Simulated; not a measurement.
Reactions of `COCCC#N`.

Program: an electronic-structure code. Geometries: PBE0-D4/def2-TZVP. ΔE: electronic, gas phase. CBS: MP2 limit from def2 TZ/QZ plus the TZ coupled-cluster correction, frozen cores. This one scheme is used for every species. DFT in def2-TZVPP. Triplets are unrestricted, without spin–orbit coupling. Elements past krypton have def2 core potentials. For Se, Sn outer-core shells are correlated without core-valence functions, which leaves a few kJ/mol of doubt a bond. Scalar relativity is left out up to krypton. One conformer a species, not always the lowest.

```
                                              reaction  r2SCAN-D4 (kJ/mol)  HF/CBS(def2) (kJ/mol)  ωB97M-V (kJ/mol)
                `COCCC#N` + H₂Se → `N#CC[SeH]` + `COC`                  26                     27                28
                                 `COCCC#N` → `C#CCNCO`                 131                    145               129
             `COCCC#N` + `COCCO` → `COCCOCCOC` + `C#N`                  84                     84                79
         `COCCC#N` + `O[SiH3]` → `N#CO[SiH3]` + `CCOC`                  56                     57                63
              `COCCC#N` → `COCC#N` + `[CH2]` (triplet)                 423                    300               448
                       `COCCC#N` + H₂ → `CC#N` + `COC`                 -60                    -83               -60
                               `COCCC#N` → `O=C1CCCN1`                -164                   -123              -149
`COCCC#N` + `[SH][Sn][SH]` → `C[S][Sn][SH]` + `N#CCCO`                 -30                    -18               -28
         `COCCC#N` + `CC(=O)O` → `COCOC(C)=O` + `CC#N`                   5                      5                 8
                     `COCCC#N` + H–F → `COCCF` + `C#N`                  69                     56                66
```

Give the CCSD(T)/CBS values in the same order. (Best estimate.)

The calculation gave: 26, 125, 78, 68, 446, -58, -138, -34, 10, 75 kJ/mol.

Largest T1 diagnostic: 0.016, for `[SH][Sn][SH]`.

Wall times of runs on species here (2 to 23 atoms): PBE0-D4/def2-TZVPP single point (23 runs), 0.05 to 5.5 s each on 2 to 5 threads, plus one NVIDIA H100 GPU for 2 of the runs; PBE0-D4/def2-TZVP vibrational analysis (16 runs), 0.15 s to 5.5 min each on 2 to 4 threads. They ran on various AMD EPYC, Arm Neoverse and Intel Xeon processors (where recorded). Some hosts and some GPUs were shared, so the times are rough. The program was a development build.
